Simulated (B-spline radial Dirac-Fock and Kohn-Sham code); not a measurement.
# Form factor and incoherent scattering function of Ru

System: the free ruthenium atom, configuration [Kr] 4d7 5p1 (an excited configuration).

Input of the calculation (task.json; shells as n, l, electrons):

```json
{"items": [{
  "Z": 44,
  "q": 0,
  "cfg": [[1, 0, 2], [2, 0, 2], [2, 1, 6], [3, 0, 2], [3, 1, 6], [3, 2, 10], [4, 0, 2], [4, 1, 6], [4, 2, 7], [5, 1, 1]],
  "A": 102,
  "rrms": 4.4809,
  "do": ["scatter"],
  "s": [0.0, 0.05, 0.1, 0.15, 0.2, 0.25, 0.3, 0.35, 0.4, 0.45, 0.5, 0.6, 0.7, 0.8, 0.9, 1.0, 1.1, 1.2, 1.4, 1.6, 1.8, 2.0, 2.5, 3.0, 3.5, 4.0, 5.0, 6.0],
  "pz": [0, 0.1, 0.14, 0.2, 0.28, 0.4, 0.57, 0.8, 1.1, 1.6, 2.3, 3.2, 4.6, 6.5, 9.2, 13.0, 18.0, 26.0, 37.0, 52.0, 74.0],
  "hv_scatter": [1000, 2000, 20000, 30000, 100000, 200000, 500000, 1000000]
}]}
```

Run with: `python xray_run.py task.json out`

Model: Dirac-Fock densities. Program: a B-spline atomic structure program. f₀ is the Fourier transform of the spherical electron density, S the Waller-Hartree incoherent function, and s = sin θ/λ. The electron scattering factor follows from the Mott-Bethe formula f_e = 0.023934 Å⁻¹·(Z − f₀)/s².

| s (Å⁻¹) | f₀ | S | f_e (Å) |
| --- | --- | --- | --- |
| 0 | 44.000 | 0.000 | – |
| 0.05 | 42.844 | 1.511 | 11.071 |
| 0.1 | 40.554 | 3.690 | 8.247 |
| 0.15 | 37.936 | 5.925 | 6.451 |
| 0.2 | 35.152 | 7.996 | 5.294 |
| 0.25 | 32.421 | 9.852 | 4.434 |
| 0.3 | 29.904 | 11.573 | 3.749 |
| 0.35 | 27.676 | 13.213 | 3.189 |
| 0.4 | 25.749 | 14.781 | 2.730 |
| 0.45 | 24.101 | 16.267 | 2.352 |
| 0.5 | 22.691 | 17.656 | 2.040 |
| 0.6 | 20.404 | 20.097 | 1.569 |
| 0.7 | 18.559 | 22.102 | 1.243 |
| 0.8 | 16.934 | 23.767 | 1.012 |
| 0.9 | 15.419 | 25.205 | 0.845 |
| 1 | 13.981 | 26.497 | 0.718 |
| 1.1 | 12.632 | 27.683 | 0.620 |
| 1.2 | 11.396 | 28.778 | 0.542 |
| 1.4 | 9.333 | 30.728 | 0.423 |
| 1.6 | 7.831 | 32.383 | 0.338 |
| 1.8 | 6.802 | 33.780 | 0.275 |
| 2 | 6.103 | 34.958 | 0.227 |
| 2.5 | 5.041 | 37.195 | 0.149 |
| 3 | 4.239 | 38.768 | 0.106 |
| 3.5 | 3.488 | 39.913 | 0.079 |
| 4 | 2.832 | 40.744 | 0.062 |
| 5 | 1.930 | 41.785 | 0.040 |
| 6 | 1.468 | 42.376 | 0.028 |

f₀ starts at the number of electrons, 44, and has fallen to half at s ≈ 0.53 Å⁻¹. The sum of ⟨r²⟩ over the electrons is 73.67 bohr². It fixes the forward electron scattering factor, f_e(0) = (a₀/3)Σ⟨r²⟩ = 12.995 Å.
